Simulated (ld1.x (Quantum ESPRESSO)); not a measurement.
## Building the ultrasoft potential for Fr (Z = 87) (LDA (PZ), scalar-relativistic).

| Quantity | Value |
| --- | --- |
| Element | francium (Fr) |
| Generator | ld1.x (Quantum ESPRESSO) 7.5 |
| Type | ultrasoft |
| Functional | LDA (PZ) |
| Relativity | scalar-relativistic |
| Frozen core | [Xe] 4f14 5d10 |
| Valence charge | 9 |
| Reference configuration | 6s2 6p6 6d0 7s1 7p0 |
| Partial waves | 6s (bound): rcut 2.25, rcutus 2.50 bohr; 7s (bound): rcut 2.25, rcutus 2.50 bohr; 6p (bound): rcut 2.95, rcutus 3.45 bohr; 7p (bound, empty): rcut 2.95, rcutus 3.45 bohr; 6d (bound, empty): rcut 3.20, rcutus 4.45 bohr; 6d channel at 2.5 Ry: rcut 3.20, rcutus 4.45 bohr |
| Local potential | all-electron potential smoothed inside 3.95 bohr (lloc = -1) |
| Core correction | Bessel-smoothed model core inside 1.50 bohr |
| Augmentation charge | built from norm-conserving waves at rcut, not smoothed further |

(1) Is the overlap operator S = 1 + Σ q|β⟩⟨β| positive definite (Bessel basis up to 400 Ry)?

A Bessel basis up to 400 Ry misses an occupied level by 0.24 Ry, so cutoffs and ghosts were not judged. The potential misses its own reference levels by up to 0.6 eV.

## Answers

(1) Yes: its lowest eigenvalue is 0.16 (s channel).

Its largest configuration-test error is +502 meV (6s2 6p6 6d0 7s0 7p0). Test run stopped at test 4 of 9 (negative rho).

Timing: the calculation behind this needed 2.5 s of wall time on one thread (processor not recorded).
